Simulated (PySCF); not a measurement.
Someone meant to run HF/def2-TZVP (PySCF) on OTi, triplet (typed; the unrestricted solution is spin-contaminated), geometry from GFN2-xTB (such geometries of metal compounds can be far from the true shape).

Here is a job for PySCF.
```python
from pyscf import gto, scf

mol = gto.Mole()
mol.atom = '''
    Ti   -0.00000000   -0.00000000   -0.44737439
    O     0.00000000    0.00000000    1.23027959
'''
mol.basis = 'def2-tzvp'
mol.spin = 3
mol.verbose = 3
mol.build()

mf = scf.UHF(mol)
mf.kernel()
mf.analyze()
```

It wrote (shortened):

```
Traceback (most recent call last):
  File "input.py", line 11, in <module>
  File "site-packages/pyscf/gto/mole.py", line 2604, in build
  File "site-packages/pyscf/gto/mole.py", line 2392, in nelec
RuntimeError: Electron number 30 and spin 3 are not consistent
Note mol.spin = 2S = Nalpha - Nbeta, not 2S+1
```

Problem. What went wrong, and how is it mended?

Solution. spin was given the multiplicity 2S+1, but PySCF reads 2S. The run stops with an error: `RuntimeError: Electron number 30 and spin 3 are not consistent`. Mend: spin=2.
```diff
 mol.basis = 'def2-tzvp'
-mol.spin = 3
+mol.spin = 2
 mol.build()
```
The mended run converges to -923.29696 Eh.
